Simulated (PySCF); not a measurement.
Method: B3LYP-D3(BJ)/def2-TZVP // BP86-D3(BJ)/def2-SVP (PySCF). Gas-phase values, no solvent. B3LYP has the VWN-RPA correlation part, as in Gaussian. 

Reference species: [Nb(Cl)5] (neutral, multiplicity 1).

```
Quantity                                                        Value
------------------------------------------------------------  -------
mean distance from the central atom to its bonded neighbours  2.309 Å
HOMO–LUMO gap                                                 4.31 eV
coordination number                                                 5
```

Changed species: [Nb(Cl)4(CH3)] (1 of 5 Cl replaced by CH3; the reference has 0 of 5 Cl replaced by CH3).

Question: What does the change do to the mean distance from the central atom to its bonded neighbours, HOMO–LUMO gap and coordination number?

Answer: the mean distance from the central atom to its bonded neighbours falls by 0.025 Å, to 2.284 Å; the HOMO–LUMO gap rises by 0.20 eV, to 4.51 eV; the coordination number is nearly the same.
